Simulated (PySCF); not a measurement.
## Sn(iPr)Me3: 2 charge schemes on one density

Sn(iPr)Me3, C6H16Sn.
Structure used (PBE0-D3(BJ)/def2-SVP), in Å, numbered top down from 1:
```
atom  x, y, z in Å
Sn1   -0.257   -0.001   -0.762
C2    -0.222   -0.025    1.417
C3     0.384    1.261    1.965
C4     0.498   -1.265    1.934
H5    -1.282   -0.076    1.724
H6    -0.162    2.157    1.628
H7     1.436    1.380    1.652
H8     0.379    1.270    3.070
H9     0.496   -1.300    3.038
H10    0.032   -2.197    1.577
H11    1.554   -1.282    1.617
C12    1.780   -0.013   -1.477
H13    1.802   -0.020   -2.576
H14    2.307   -0.906   -1.112
H15    2.318    0.879   -1.124
C16   -1.253    1.782   -1.461
H17   -2.261    1.857   -1.028
H18   -1.344    1.765   -2.557
H19   -0.681    2.676   -1.172
C20   -1.280   -1.754   -1.496
H21   -2.290   -1.817   -1.065
H22   -0.726   -2.664   -1.221
H23   -1.370   -1.717   -2.591
```

Density: PBE0/pcSseg-1 (def2-TZVP on Sn) (PySCF); schemes: Mulliken and ESP-fitted. Isolated species at its PBE0-D3(BJ)/def2-SVP geometry, gas phase. Atoms past krypton carry effective core potentials; spin–orbit coupling is left out.

Atoms with like bonding are taken together and averaged. For which atoms does the sign change between the 2 schemes (beyond +0.03 e in one, beyond −0.03 e in another)?

C2 and H5.

Which atoms carry the highest charge in the Mulliken and ESP-fitted schemes?

All schemes agree: Mulliken Sn1 (+0.554); ESP-fitted Sn1 (+0.853).

Which atoms carry the lowest charge in the Mulliken and ESP-fitted schemes?

The schemes don't all agree: Mulliken C2 (-0.591); ESP-fitted C12/C16/C20 (-0.704).

Tabulate the Mulliken and ESP-fitted charges.

In e; atoms taken as equivalent share a row and are averaged (×n: the atom named and its like, n in all):

```json
{"atom": "Sn1", "environment": "tin bonded to 4 C", "Mulliken": "+0.554", "ESP-fitted": "+0.853"}
{"atom": "C2", "environment": "carbon bonded to 2 C, Sn and H", "Mulliken": "-0.591", "ESP-fitted": "+0.235"}
{"atom": "C3/C4", "environment": "carbon bonded to C and 3 H", "Mulliken": "-0.227", "ESP-fitted": "-0.475"}
{"atom": "H5", "environment": "hydrogen on C2", "Mulliken": "+0.135", "ESP-fitted": "-0.038"}
{"atom": "H6 (×6)", "environment": "hydrogen on C3", "Mulliken": "+0.117", "ESP-fitted": "+0.107"}
{"atom": "C12/C16/C20", "environment": "carbon bonded to Sn and 3 H", "Mulliken": "-0.539", "ESP-fitted": "-0.704"}
{"atom": "H13 (×9)", "environment": "hydrogen on C12", "Mulliken": "+0.141", "ESP-fitted": "+0.152"}
```

Mean size of the charges over all atoms: ESP-fitted 0.270 e, Mulliken 0.231 e. Each set sums to the total charge, 0, to within 0.001 e. The Mulliken scheme counts on each atom the diagonal of the density matrix times the overlap matrix over that atom's basis functions. The ESP scheme fits charges at the nuclei, held to the total charge, to the electrostatic potential on points at 1.4 to 2.0 times the van der Waals radii.

Some averages cover members that differ in this geometry: C12/C16/C20, ESP-fitted -0.732 to -0.659; H13 (×9), ESP-fitted +0.136 to +0.173; H6 (×6), ESP-fitted +0.093 to +0.120 e.

How many electrons does the Mulliken scheme count on C3?

Its own charge is -0.227 e, so Z − q = 6.227.

Sum the charges by element, for elements with more than one atom.

| element | atoms | Mulliken | ESP-fitted |
| --- | --- | --- | --- |
| C | 6 | -2.661 | -2.826 |
| H | 16 | +2.107 | +1.974 |

Timing: the PBE0/pcSseg-1 Sn:def2-TZVP NMR shielding run behind this (23 atoms in its input) took 2.3 min (wall time) on one thread of AMD EPYC, with a peak memory of 1.4 GiB. The host was shared, so the time is rough.
